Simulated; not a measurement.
Gas-phase electronic energies from the program, PBE0-D4/def2-TZVP geometries. CCSD(T)/CBS adds triple-zeta CCSD(T) − MP2 to the extrapolated MP2 energy (def2 sets, frozen cores). Functionals use def2-TZVPP. Scalar relativity is left out up to krypton. Each species was taken in one conformer, which may not be the lowest.

Consider the substitution at a C–N bond: `CNCF` + `C[NH][ZnH]` → `C[N](C)[ZnH]` + `NCF`.

(1) Is it downhill or uphill in electronic energy at CCSD(T)/CBS, and by how much? (Best estimate.)

(2) What do these levels give: ωB97M-V, B2PLYP, revPBE, LC-ωPBE, RPA@PBE/def2-TZVPP, MP2/def2-TZVPP? (An estimate is asked.)

Largest T1 diagnostic among the species: 0.015.

## Answers

(1) Computed: Nearly level: ΔE = -0.1 kJ/mol.

(2) The calculation gave: ωB97M-V 0.3, B2PLYP -0.2, revPBE -0.3, LC-ωPBE 2.7, RPA@PBE/def2-TZVPP -1.2, MP2/def2-TZVPP -3.0 kJ/mol.

In def2-TZVPP, CCSD(T) changes the Hartree–Fock value by −6.7 kJ/mol (the triples alone add −1.4 kJ/mol) and MP2 by −8.1 kJ/mol. Leaving LDA and LC-ωPBE aside and taking each functional with its dispersion term where it has one, the values, not all of them listed here, spread over 5.4 kJ/mol, from revPBE-D4 to ωB97X-V.

Wall times of runs on species here (7 to 11 atoms): revPBE-D4/def2-TZVPP single point (4 runs), 0.85 to 1.9 s each; PBE0-D4/def2-TZVP vibrational analysis (4 runs), 32 s to 2 min each. They ran on 2 to 4 threads of various AMD EPYC, Arm Neoverse and Intel Xeon processors. The hosts were shared, and the program was a development build.
